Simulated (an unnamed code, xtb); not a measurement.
## Relative energy of two isomers of CH6GeO2Si

Structure I: `O=C[SiH2][O][GeH3]`, a singlet. Structure II: `O=CO[SiH2][GeH3]`, a singlet. Both are isolated molecules in the gas phase, relaxed with B3LYP/def2-SVP, each in the lowest conformer that the search found.

Estimate which is lower in electronic energy at CCSD(T)/def2-SVP + ΔMP2/def2-TZVPP, and by roughly how much.

The CCSD(T)/def2-SVP + ΔMP2/def2-TZVPP calculation puts structure II lower, by 2.7 kcal/mol.

Level by level:

| level | geometry | E(II) − E(I) (kcal/mol) | departure from the last row (kcal/mol) | job, with rough time for the two |
| --- | --- | --- | --- | --- |
| B3LYP/def2-SVP | B3LYP/def2-SVP | −8.1 | −5.4 | optimisation, 60 s |
| HF/def2-SVP | B3LYP/def2-SVP | −3.8 | −1.1 | part of the CCSD(T) run |
| MP2/def2-SVP | B3LYP/def2-SVP | −5.0 | −2.3 | part of the CCSD(T) run |
| CCSD(T)/def2-SVP | B3LYP/def2-SVP | −5.5 | −2.8 | single point |
| CCSD(T)/def2-SVP + ΔMP2/def2-TZVPP | B3LYP/def2-SVP | −2.7 |  | single point, 48 s |

As drawn, II has 1 C–O, 1 Ge–Si in place of 1 C–Si, 1 Ge–O.

The levels shown agree on the order. The largest departure from CCSD(T)/def2-SVP + ΔMP2/def2-TZVPP is that of B3LYP/def2-SVP, 5.4 kcal/mol. Levels run at GFN2-xTB geometries aren't shown. The last row adds to CCSD(T) the change of the MP2 difference between the two basis sets, here +2.8 kcal/mol.

With thermal terms from frequencies at re-optimised GFN2-xTB minima (ideal gas, soft modes damped towards free rotors, one conformer each, 298.15 K, 1 atm): the zero-point term adds +0.6 kcal/mol; ΔH is −1.7 and ΔG −3.0 kcal/mol.

The correlated steps freeze 17 core orbitals; the filled d shell of Ge is correlated, in a basis made for valence electrons. Run with the unnamed code, xtb 6.7.1; the last row on 2 threads of Intel(R) Xeon(R) Processor @ 2.70GHz on a shared host.
